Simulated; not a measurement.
Es10+, 89 electrons, occupied as [Hg] 5f7 6p2. All-electron calculation, scalar-relativistic Kohn-Sham, HCTH/407, spin-polarised, spherical densities, point nucleus; open shells are filled with parallel spins first (spin-orbit coupling, left out, can overturn this in heavy ions). Program: a radial shooting solver on a logarithmic mesh with Libxc functionals.

Unscreened Slater integrals over Kohn-Sham orbitals (hartree). They are taken over the spin-up orbitals.

integral,value
"F0(5f,5f)",0.96307
"F2(5f,5f)",0.49735
"F4(5f,5f)",0.33198
"F6(5f,5f)",0.24653
"F0(5f,6p)",0.75887
"F2(5f,6p)",0.33742
"G2(5f,6p)",0.18340
"G4(5f,6p)",0.14571
"F0(5f,6s)",0.84055
"G3(5f,6s)",0.24228
"F0(5f,5d)",1.0628
"F2(5f,5d)",0.53553
"F4(5f,5d)",0.35520
"G1(5f,5d)",0.65654
"G3(5f,5d)",0.41138
"G5(5f,5d)",0.29588
"F0(6p,6p)",0.66879
"F2(6p,6p)",0.37056
"F0(6p,6s)",0.71253
"G1(6p,6s)",0.45123
"F0(6p,5d)",0.79752
"F2(6p,5d)",0.29300
"G1(6p,5d)",0.085812
"G3(6p,5d)",0.085090
"F0(6s,6s)",0.77260
"F0(6s,5d)",0.89537
"G2(6s,5d)",0.16021
"F0(5d,5d)",1.2070
"F2(5d,5d)",0.64053
"F4(5d,5d)",0.43848

Derived for the open shells (J is the average intra-shell exchange parameter used in DFT+U). 5f: F4/F2 = 0.668, F6/F2 = 0.496, J = (286 F2 + 195 F4 + 250 F6)/6435 = 0.04174 hartree. 6p: J = F2/5 = 0.07411 hartree.

Time and hardware: the run behind this took 0.37 s on one thread (processor not recorded).
